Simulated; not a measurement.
Reactions of CH5FGe (`[CH3][GeH2][F]`).

Gas-phase electronic energies from the program, PBE0-D4/def2-TZVP geometries. CCSD(T)/CBS is the MP2 limit (def2-TZVPP, def2-QZVPP) plus CCSD(T) − MP2 in def2-TZVPP, frozen cores. This one scheme is used for every species. DFT in def2-TZVPP. B3LYP here is the variant with VWN-RPA as its local correlation; programs differ in this. Triplets are unrestricted, without spin–orbit coupling. For Br, Ge outer-core shells are correlated without core-valence functions, which leaves a few kJ/mol of doubt a bond. Scalar relativity is left out up to krypton. Each species was taken in one conformer, which may not be the lowest.

| reaction | B3LYP-D4 (eV) | HF/CBS(def2) (eV) |
| --- | --- | --- |
| `[CH3][GeH2][F]` → `[CH3][Ge][F]` + H₂ | 1.10 | 1.41 |
| `[CH3][GeH2][F]` + H₂ → `[F][GeH3]` + CH₄ | -0.33 | -0.51 |
| `[CH3][GeH2][F]` → `CF` + `[GeH2]` | 3.05 | 2.99 |
| `[CH3][GeH2][F]` → CH₄ + `[F][GeH]` | 0.86 | 0.95 |
| `[CH3][GeH2][F]` + `C[NH][AlH][Cl]` → `C[N](C)[AlH][Cl]` + `[F][GeH3]` | 0.67 | 0.71 |
| `[CH3][GeH2][F]` + HBr → `[F][GeH2][Br]` + CH₄ | -1.01 | -1.08 |
| `[CH3][GeH2][F]` + HCl → `[F][GeH2][Cl]` + CH₄ | -0.94 | -1.04 |
| `[CH3][GeH2][F]` + `C[SiH2]O` → `C[SiH2][O][GeH2][CH3]` + H–F | 0.21 | 0.32 |
| `[CH3][GeH2][F]` + `[SiH3]Cl` → `[F][GeH2][SiH2]Cl` + CH₄ | -0.22 | -0.04 |
| `[CH3][GeH2][F]` → `[CH2]` (triplet) + `[F][GeH3]` | 4.84 | 3.37 |

Problem. Give the CCSD(T)/CBS values in the same order. (An estimate is asked.)

Solution. Computed: 1.27, -0.25, 3.29, 1.11, 0.74, -0.93, -0.86, 0.14, -0.13, 4.96 eV.

Largest T1 diagnostic: 0.014, for `[F][GeH]`.

Wall-clock times of runs on species here (2 to 15 atoms): PBE0-D4/def2-TZVPP single point (20 runs), 0.05 to 6.5 s each on 2 to 4 threads, plus one NVIDIA H100 GPU for one of the runs; PBE0-D4/def2-TZVP vibrational analysis (19 runs), 0.15 s to 4.2 min each on 2 to 4 threads. They ran on AMD EPYC 7R13 or Arm Neoverse V2 (where recorded). Some hosts and some GPUs were shared with other jobs. The program was a development build.
